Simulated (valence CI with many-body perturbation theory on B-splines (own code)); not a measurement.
## Level structure of Og76+

Calculated by valence CI with perturbative core correlation (CI+MBPT): six valence electrons over a frozen Dirac-Fock core [Kr], a basis of 7 s, 7 p, 8 d, 6 f, 4 g, 1 h functions for each j, with the one-electron correlation potential Σ1, the two-electron term Σ2, the three-electron term Σ3, Breit, model QED; selected CI, second order for the rest, scaled by the run's own slope (own B-spline code, finite nucleus).

The last digits are not significant, and no measured levels were compared; by estimate large intervals hold to a few tenths of a per cent, small ones and those within an open d or f shell to about a per cent. Among the levels kept, up to 480 cm⁻¹ of a level comes from second order outside the variational space, and about a tenth of that is noise between levels of different J, which matters for small intervals. The list stops below the first excitations out of the core. Only levels of the ground parity were solved; by the run's estimate the other parity begins above the list, which can be wrong where configurations are misplaced. The start configuration was taken from a lighter ion of the sequence.

Levels 1 to 15 of 15, with energies above the lowest level, (4d3/2^4 4d5/2^2) J=4. "Leading %" is the weight of the configuration and term that name the level; weights of strongly mixed levels are sums over their largest components and can fall short, and the name can then belong to a minority configuration. In the jj column 3d3/2^4 stands for four electrons in 3d with j = 3/2. Lifetimes count E1, E2, E3, M1 and M2 decay at the calculated energies, and are blank where another channel may lead or the interval is too uncertain; long ones can be off by a factor of two.

```
No.  Configuration  Term  J  E (cm⁻¹)  Leading %  Lifetime      g               Leading jj
  1            4d6    3F  4         0         43            1.197  4d3/2^4 4d5/2^2 (100 %)
  2            4d6    3P  2     49171         34    48.6 s  1.206   4d3/2^4 4d5/2^2 (99 %)
  3            4d6    3P  0    174690         60    113 ms          4d3/2^4 4d5/2^2 (99 %)
  4            4d6    5D  3   1583900         50   10.5 ns  1.288   4d3/2^3 4d5/2^3 (99 %)
  5            4d6    5D  4   1584300         47   12.2 ns  1.184  4d3/2^3 4d5/2^3 (100 %)
  6            4d6    5D  1   1614500         37   8.88 ns  1.179   4d3/2^3 4d5/2^3 (99 %)
  7            4d6    3G  5   1633900         63   56.1 ns  1.125  4d3/2^3 4d5/2^3 (100 %)
  8            4d6    3H  6   1636300         62   33.8 μs  1.088  4d3/2^3 4d5/2^3 (100 %)
  9            4d6    3F  2   1677500         46   19.9 ns  1.013   4d3/2^3 4d5/2^3 (99 %)
 10            4d6    3D  3   1688200         35   36.7 ns  1.068  4d3/2^3 4d5/2^3 (100 %)
 11            4d6    3P  0   1732400         49                    4d3/2^3 4d5/2^3 (99 %)
 12            4d6    3P  1   1774300         77   24.6 ns  1.304   4d3/2^3 4d5/2^3 (99 %)
 13            4d6    1G  4   1776100         52    951 ns  1.047   4d3/2^3 4d5/2^3 (99 %)
 14            4d6    3F  3   1780800         59   58.7 ns  1.050  4d3/2^3 4d5/2^3 (100 %)
 15            4d6    1D  2   1786200         34    184 ns  1.113   4d3/2^3 4d5/2^3 (99 %)
```

The ionisation energy to 4d5 2D_5/2 of the next ion comes out as 6081.1 eV. All 15 levels together are meant to be complete up to 2246400 cm⁻¹.

Timing: the run behind this needed 11 min on one thread of Intel Xeon at 2.3 GHz. The host was shared with other jobs, which can slow a run.
